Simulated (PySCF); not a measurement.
Compound: NiCpCl(PH3), C5H8ClNiP (singlet state).
SMILES: `[PH3]->[Ni+]1234([Cl])<-[cH]5[cH]->1[cH]->2[cH-]->3[cH]->45`

Jobs on this species (16 atoms, 98 electrons) with PySCF (density fitting). Hardware of each: an Intel Xeon at 2.50 GHz with one thread, on a shared host. Other jobs ran on the host; a repeat could differ by tens of per cent or more. Peak memory is the resident size of the whole Python process, interpreter and libraries included.

**Question.** Rank these jobs by wall time, shortest first.
A. CAM-B3LYP/def2-SVPD; 15 singlets by full TDDFT, 4 Tamm–Dancoff triplets, polarisability, density and orbital grids written; 249 basis functions
B. PBE0/pcSseg-1 (pcSseg-2 on Ni); shieldings, ring-centre shieldings, charges and field gradients, density and orbital grids written; 246 basis functions
C. PBE/pcSseg-1 (pcSseg-2 on Ni); shieldings, ring-centre shieldings; 246 basis functions

**Answer.** A (5.2 min), B (14 min), C (30 min).

All jobs:

```csv
level and settings,work,basis functions,SCF cycles,wall time,peak memory
B3LYP/pcSseg-1 (pcSseg-2 on Ni),"shieldings, ring-centre shieldings",246,51,4.3 min,1.4 GiB
CAM-B3LYP/def2-SVPD,"15 singlets by full TDDFT, 4 Tamm–Dancoff triplets, polarisability, density and orbital grids written",249,22,5.2 min,1.5 GiB
PBE0/pcSseg-1 (pcSseg-2 on Ni),"shieldings, ring-centre shieldings, charges and field gradients, density and orbital grids written",246,166,14 min,1.4 GiB
PBE/pcSseg-1 (pcSseg-2 on Ni),"shieldings, ring-centre shieldings",246,185,30 min,1.3 GiB
```

**Question.** What do all jobs in the table cost together?

**Answer.** About 54 min; the longest takes about 56 % of that, and about 7 times as long as the shortest.
